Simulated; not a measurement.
silicon atom (Si), triplet.

The input:
Input:
```yaml
crystal:
  periodic: [false, false, false]
  atoms:
    - {symbol: Si, position_ang: [0.00000000, 0.00000000, 0.00000000]}
basis:
  gaussian:
    orbitals: 6-311G__.json
hamiltonian:
  xc: b3lyp
magnetization: {spin_polarized: true, initial_magnetization: 2}
```
The basis file holds 6-311G** in the JSON format of the Basis Set Exchange.

**Question.** Give the number of basis functions at the level B3LYP/6-311G**.

**Answer.** 27

**Question.** Estimate the <S^2> that B3LYP/6-311G** returns for this input.

**Answer.** 2.002

**Question.** What total energy does B3LYP/6-311G** give?

**Answer.** -289.394353 Ha
